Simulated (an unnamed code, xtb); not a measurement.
One start, two levels: C2H4Ga2 (intended: SMILES [GaH2][C]#[C][GaH2]), all coordinates scaled by 1.20.

```xyz
8

Ga    -0.2192     2.8474    -1.2704
C      0.1851     0.6732    -0.3040
C      0.4139    -0.6320     0.2728
Ga     0.7747    -2.8283     1.2036
H      0.7345     3.5149    -2.4920
H     -2.1982     3.3092    -1.3042
H     -0.7466    -4.1030     0.7890
H      1.0557    -2.7814     3.1051
```
Charge 0, spin multiplicity 1.

With GFN2-xTB in xtb 6.7.1 the first stationary point (minimum) lies 415.9 kJ/mol below the start; the intended bonds are there; the two GaH2 groups are nearly perpendicular, the run having stopped while their very soft twist was still drifting.

**Question.** What does PBE0/def2-TZVP, restricted in the unnamed code give from the same start?

**Answer.** The same connectivity: the first stationary point (minimum) lies 678.8 kJ/mol below the start; the intended bonds are there; point group D2d.
Bonds (Å): Ga1–C2 1.915, Ga1–H5 1.561, Ga1–H6 1.561, C2–C3 1.223, C3–Ga4 1.915, Ga4–H7 1.561, Ga4–H8 1.561; angles (°): C2–Ga1–H5 118.2, C2–Ga1–H6 118.2, H5–Ga1–H6 123.7, Ga1–C2–C3 180.0, C2–C3–Ga4 179.9, C3–Ga4–H7 118.2, C3–Ga4–H8 118.2, H7–Ga4–H8 123.6.  Bonds are judged by distance (1.2 times the sum of covalent radii, 1.32 for bridging hydrogen, 1.5 where pieces are held stiffly; atoms across a flat four-ring of two O, N, S or halogen bridges, and doubly bridged s-block atoms, are not joined).
